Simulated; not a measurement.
Am66+, configuration [Ar] 3d10 4s1. All-electron calculation, Dirac Kohn-Sham, LDA (Slater exchange, Perdew-Wang correlation), spin-unpolarised, spherical densities, finite nucleus; Fermi nuclear charge, rms radius 5.9048 fm. Program: a radial shooting solver on a logarithmic mesh with Libxc functionals.

Spin-orbit splittings of the eigenvalues, e(l+1/2) - e(l-1/2), with zeta = 2 splitting/(2l+1) and mean radii in bohr:

shell  occ.  splitting (eV)  zeta (eV)  <r> j=l-1/2  <r> j=l+1/2
2p        6            4516       3011      0.04322      0.05379
3p        6            1100      733.4       0.1286       0.1462
3d       10           224.1      89.63       0.1254       0.1305
4p        0               ?          ?       0.2642       0.2885

Estimate the 4p splitting.

Answer. 394.9 eV (zeta = 263.2 eV).

Timing: the calculation behind this took 0.11 s of wall time on one thread (processor not recorded).
